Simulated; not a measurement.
Results of a calculation; reference values are marked as such.
Problem. The table gives one normalised radial function P(r) = r R(r) of Am10+ in [Hg] 5f3 6p2 (r in bohr). Level of theory: scalar-relativistic Kohn-Sham, exchange-only LDA, spin-polarised, spherical densities, point nucleus; open shells are filled with parallel spins first (spin-orbit coupling, left out, can overturn this in heavy ions) (a radial shooting solver on a logarithmic mesh with Libxc functionals).

r	P
0.0007065	0.0685
0.0009424	0.0818
0.001257	0.0968
0.001663	0.1125
0.002218	0.1288
0.002958	0.1434
0.003946	0.1534
0.005263	0.1544
0.007019	0.1405
0.009362	0.1049
0.01249	0.0425
0.01652	-0.0427
0.02204	-0.1417
0.02939	-0.2179
0.0392	-0.2186
0.05228	-0.0989
0.06973	0.1221
0.093	0.3076
0.124	0.2513
0.1641	-0.0886
0.2189	-0.4265
0.292	-0.2846
0.3894	0.3147
0.5194	0.6435
0.6927	0.1348
0.9239	-0.7527
1.232	-1.1079
1.63	-0.7660
2.175	-0.2722
2.9	-0.0452
3.869	-0.0029

Which n and l does it have? It may be an empty orbital.

Solution. n = 6, l = 0: the number of nodes gives n - l - 1 = 5, the rise at small r (about r^(l+1), flatter next to the nucleus through relativity) gives l, and the extent must fit the shell. The curve is that of 6s up; the table hardly tells the two spins apart. 6s up: eigenvalue -187.44 eV, 5 radial nodes at r = 0.0145, 0.0600, 0.154, 0.338, 0.724 bohr, <r> = 1.26 bohr, 90 % of the charge inside 1.75 bohr.

Cost: the calculation behind this took 0.37 s on one thread (processor not recorded).
